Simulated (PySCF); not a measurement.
In(H)(F)2(OMe2) (C₂H₇F₂InO), SMILES COC.[F][InH][F] (of its parts, which are bonded in the computed structure), neutral, multiplicity 1. Atoms are numbered in the order given.

```xyz
13

In    -0.1629    -0.7792     0.2162
H      0.2686    -2.2585    -0.5309
F      0.9219     0.1153     1.6320
F     -2.0167    -0.0477     0.3248
C      1.8606     1.2754    -1.1300
O      0.4552     0.9951    -1.1710
C     -0.3627     2.1549    -0.9271
H      2.1713     1.5342    -0.0959
H      2.3869     0.3573    -1.4548
H      2.1017     2.0997    -1.8339
H     -0.3073     2.8379    -1.8009
H     -0.0237     2.6816    -0.0094
H     -1.3900     1.7782    -0.7676
```
Charge 0, spin multiplicity 1.

The structure is a stationary point at PBE-D3(BJ)/def2-SVP. The def2 effective core potentials stand for the cores of In; spin–orbit coupling is left out.

Level of theory: PBE0/def2-TZVP (PySCF).

ESP charges are fitted to the potential on shells at 1.4 to 2.0 van der Waals radii. Atomic charges (e):

```tsv
atom	Löwdin	ESP fit
In1	0.39	0.94
H2	-0.07	-0.17
F3	-0.31	___
F4	-0.30	___
C5	-0.33	___
O6	0.17	-0.11
C7	-0.32	___
H8	0.13	___
H9	0.13	___
H10	0.12	___
H11	0.11	___
H12	0.13	___
H13	0.14	___
```

Problem. Complete the blanks. (Estimate from the structure and the level; the computed values follow.)

Solution. 
- F3, ESP fit: -0.47
- F4, ESP fit: -0.47
- C5, ESP fit: -0.44
- C7, ESP fit: -0.40
- H8, ESP fit: 0.19
- H9, ESP fit: 0.17
- H10, ESP fit: 0.20
- H11, ESP fit: 0.17
- H12, ESP fit: 0.19
- H13, ESP fit: 0.20
